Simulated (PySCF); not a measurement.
**Heavy-atom effects in `FCBr`, CH$_{2}$BrF**

Mapped SMILES: `[F:1][CH2:2][Br:3]`; H(Xn) means a hydrogen on atom n.

Calculated values (PySCF 2.14.0): GIAO shieldings, PBE0/pcJ-1 (dyall-v2z on Br), no solvent, finite nuclei, PBE0-D3(BJ)/def2-SVP geometry.

Equivalent atoms are averaged.

Isotropic shieldings, without relativity:
```json
{"atoms": "Br3", "σ (ppm)": "2148"}
{"atoms": "F1", "σ (ppm)": "367.0"}
{"atoms": "C2", "σ (ppm)": "90.6"}
{"atoms": "H(C2)", "σ (ppm)": "25.26"}
```

Question: Give the shieldings of the two-component calculation and the changes.

Answer: 
```
atoms  place against the nearest atom past Zn  scalar change  spin change  σ, full (ppm)
  Br3                                  itself            -12         +319           2455
   F1                            2 bonds away           -2.0         +6.7          371.7
   C2                                  bonded           -1.4        +16.9          106.2
H(C2)                            2 bonds away          -0.02        +0.07          25.31
```

Scalar change: spin-free X2C less non-relativistic. Spin change: spin–orbit X2C less spin-free X2C; at a heavy nucleus it also holds the spin-dependent field terms, which shield all compounds of the element alike (a few ppm at F already). Among H and C the largest spin change is at C2 (bonded): shielded by 16.9 ppm, so its chemical shift falls against a spin-free estimate.

Question: How much does spin–orbit coupling lower the total energy, and what happens to the HOMO–LUMO gap?

Answer: With screened-nuclear spin–orbit coupling the energy falls by 2.1 eV, nearly all of it in the cores of the heavy atoms; the gap goes from 8.08 to 8.01 eV.

Cost: 3 timed runs behind this (PBE0/pcJ-1 Br:dyall-v2z NMR shielding; inputs of 5 atoms) took 7.8 to 28 s of wall time each, on one thread of Arm Neoverse V2. The hosts were shared, so the times are rough.
